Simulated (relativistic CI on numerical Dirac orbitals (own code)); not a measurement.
Calculated at this level of theory: Dirac-Coulomb-Breit CI, orbitals from a KLI potential per configuration, a model potential for QED, unscaled Slater integrals (own radial code, finite nucleus).

Configurations in the expansion (outside the closed core 1s2): 2s2.2p6, 2s2.2p5.3s, 2s2.2p5.3p, 2s2.2p5.3d, 2s.2p6.3s, 2s.2p6.3p, 2s.2p6.3d, 2s2.2p5.4s, 2s2.2p5.4p, 2s2.2p5.4d, 2s2.2p5.4f, 2s2.2p4.3s2, 2s2.2p4.3s.3p, 2s2.2p5.5s, 2s2.2p4.3s.3d, 2s2.2p5.5p, 2s2.2p4.3p2, 2s2.2p5.5d, 2s.2p6.4s, 2s2.2p5.5f, 2s2.2p5.5g, 2s.2p6.4p, 2s2.2p4.3p.3d, 2s.2p6.4d, 2s.2p6.4f, 2s.2p5.3s2, 2s2.2p4.3d2, 2s.2p5.3s.3p, 2s.2p5.3s.3d, 2s.2p5.3p2, 2s.2p6.5s, 2s.2p5.3p.3d, 2s.2p6.5p, 2s.2p6.5d, 2s.2p6.5f, 2s.2p6.5g. Levels of other configurations are missing.

At this charge energies of transitions that change n are usually good to better than 1 %, and those within a shell (Δn = 0) to a few per cent.

Outline of the computed level scheme of At LXXVI. Lowest level of each configuration: 2s2.2p6 1S_0 at 0.0 eV; 2s2.2p5.3s 3P°_2 at 11006.4 eV; 2s2.2p5.3p 3P_1 at 11193.8 eV; 2s2.2p5.3d 3P°_0 at 12121.6 eV; 2s.2p6.3s 3S_1 at 14270.9 eV; 2s.2p6.3p 3P°_1 at 14462.0 eV; 2s.2p6.3d 3D_1 at 15399.4 eV; 2s2.2p5.4s 3P°_2 at 15670.9 eV; 2s2.2p5.4p 3P_1 at 15747.7 eV.

Some strong electric-dipole decays among the lowest 45 levels: 2s2.2p5.3d 1P°_1 → 2s2.2p6 1S_0 (5.0e+15 s⁻¹); 2s2.2p5.3d 3D°_1 → 2s2.2p6 1S_0 (3.1e+15 s⁻¹); 2s.2p6.3p 3P°_1 → 2s2.2p6 1S_0 (9.1e+14 s⁻¹); 2s.2p6.3p 1P°_1 → 2s2.2p6 1S_0 (7.5e+14 s⁻¹); 2s2.2p5.3s 1P°_1 → 2s2.2p6 1S_0 (3.1e+14 s⁻¹); 2s2.2p5.3d 3P°_1 → 2s2.2p6 1S_0 (2.4e+14 s⁻¹); 2s2.2p5.4p 3P_1 → 2s2.2p5.3s 3P°_2 (1.1e+14 s⁻¹); 2s2.2p5.4s 1P°_1 → 2s2.2p6 1S_0 (1.1e+14 s⁻¹).

LS names give the leading component of a level, which can be under half, so a name can repeat, a term be missing and a line seem to break the LS rules.

Timing: the calculation behind this needed 3.2 s of wall time on one thread (processor not recorded).
